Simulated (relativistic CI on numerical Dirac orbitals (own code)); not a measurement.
# Db XV: q coefficients and field-shift factors

Calculated at this level of theory: Dirac-Coulomb-Breit CI, orbitals from a KLI potential per configuration, derivatives by finite differences, unscaled Slater integrals, QED left out (own radial code, finite nucleus).

CI space (outside the closed core [Xe] 4f14 5d10 6p6): 5f5 6s2, 5f4 6s2 7s, 5f3 6s2 7s2, 5f4 6s 7s2, 5f5 7s2. Levels of other configurations are missing.

With x = (α/α₀)² − 1 an excitation energy changes as ω = ω₀ + qx; K = 2q/ω₀ is the relative enhancement. Terms are leading LS components, so labels can repeat. The field-shift factor is F = δν/δ⟨r²⟩ for the transition from the lowest level.

Lowest level 5f5 6s2 4G°_5/2.

```
           Level  ω₀ (cm⁻¹)  q (cm⁻¹)     K  F (GHz/fm²)
 5f5 6s2 6H°_7/2    21076.2     27930  2.65         11.8
 5f5 6s2 6H°_5/2    26910.5     24230   1.8         11.4
 5f5 6s2 6F°_3/2    29104.6     25800  1.77         12.3
 5f5 6s2 6F°_1/2    32639.9     29870  1.83           14
 5f5 6s2 6H°_9/2    34437.8     37230  2.16         16.6
5f5 6s2 2L°_15/2    40952.2     23510  1.15         13.3
5f5 6s2 6H°_11/2    41524.3     35100  1.69         16.9
 5f5 6s2 6F°_7/2    42494.6     37770  1.78         17.9
5f5 6s2 4I°_13/2    45145.2     31550   1.4         16.3
 5f5 6s2 6F°_9/2    51633.1     37580  1.46         19.1
 5f5 6s2 6F°_5/2    56381.6     45790  1.62         22.4
5f5 6s2 4G°_11/2    59501.2     42450  1.43         21.8
 5f5 6s2 4I°_9/2    61283.5     45480  1.48           23
 5f5 6s2 4P°_5/2    61836.6     41110  1.33         21.7
5f5 6s2 4M°_15/2    62459.2     54470  1.74           26
 5f5 6s2 4F°_3/2    62534.1     51820  1.66         25.2
5f5 6s2 4K°_11/2    64290.0     49150  1.53         24.6
5f5 6s2 4L°_13/2    64709.1     53860  1.66         26.1
 5f5 6s2 2P°_1/2    68494.1     45170  1.32         23.9
 5f5 6s2 6P°_3/2    69438.4     34930  1.01         20.7
 5f5 6s2 4H°_7/2    70470.2     52090  1.48         26.4
5f5 6s2 4M°_17/2    70472.9     50800  1.44           26
 5f5 6s2 2G°_7/2    74205.8     42410  1.14         23.9
```

At this charge energies of transitions that change n are usually good to better than 1 %, and those within a shell (Δn = 0) to a few per cent. Terms inside the open d or f shell come out 10 to 20 % too wide with unscaled integrals. Levels and lines within the n = 5 or 6 shells can be off by up to 10 % or somewhat more, and those that change n by about 2 %, since core polarisation is missing.
